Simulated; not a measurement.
Someone proposes this structure and relaxes it. CH8Si3 (intended: SMILES C1[SiH2][SiH2][SiH2]1), force-field geometry of the drawing.

```xyz
12

C      0.7126     0.4450     1.0250
Si     0.8643    -1.1574     0.0537
Si    -0.8426    -0.5262    -1.2120
Si    -0.7378     1.2364     0.1282
H      1.6291     1.0616     0.9235
H      0.4642     0.2457     2.0876
H      2.1236    -1.2223    -0.7022
H      0.5413    -2.3305     0.8789
H     -0.4471    -0.2184    -2.5942
H     -2.0479    -1.3396    -0.9945
H     -0.3388     2.4570    -0.5876
H     -1.9210     1.3487     0.9935
```
Charge 0, spin multiplicity 1.

### Question
Does this structure survive relaxation with PBE0/def2-TZVP, restricted, and what comes out?

### Answer
After 6 energy evaluations the energy has fallen by 45.6 kJ/mol and the intended bonds are there. The end point (C2v): first-order saddle, 86i cm⁻¹. The lowest imaginary mode moves mainly H5, H6, H7, H12, H11.
Pushed off the saddle, the structure relaxes by a further 4.53 kJ/mol and now the bonds are those of the previous point (now against before: another conformation, Si–C–Si–Si torsions 25° against 0°). The end point (Cs): minimum.

Final geometry:
Distances (Å): C1–Si2 1.899, C1–Si4 1.899, C1–H5 1.091, C1–H6 1.096, Si2–Si3 2.351, Si2–H7 1.490, Si2–H8 1.490, Si3–Si4 2.351, Si3–H9 1.486, Si3–H10 1.490, Si4–H11 1.490, Si4–H12 1.490; angles (°): Si2–C1–Si4 97.3, Si2–C1–H5 116.8, Si2–C1–H6 108.5, Si4–C1–H5 116.8, Si4–C1–H6 108.5, H5–C1–H6 108.3, C1–Si2–Si3 89.3, C1–Si2–H7 110.2, C1–Si2–H8 115.6, Si3–Si2–H7 110.5, Si3–Si2–H8 121.6, H7–Si2–H8 108.4, Si2–Si3–Si4 74.6, Si2–Si3–H9 121.9, Si2–Si3–H10 112.4, Si4–Si3–H9 121.9, Si4–Si3–H10 112.4, H9–Si3–H10 109.7, C1–Si4–Si3 89.3, C1–Si4–H11 110.2, C1–Si4–H12 115.6, Si3–Si4–H11 110.5, Si3–Si4–H12 121.6, H11–Si4–H12 108.4.

Bonds are judged by distance (1.2 times the sum of covalent radii, 1.32 for bridging hydrogen, 1.5 where pieces are held stiffly; atoms across a flat four-ring of two O, N, S or halogen bridges, and doubly bridged s-block atoms, are not joined).
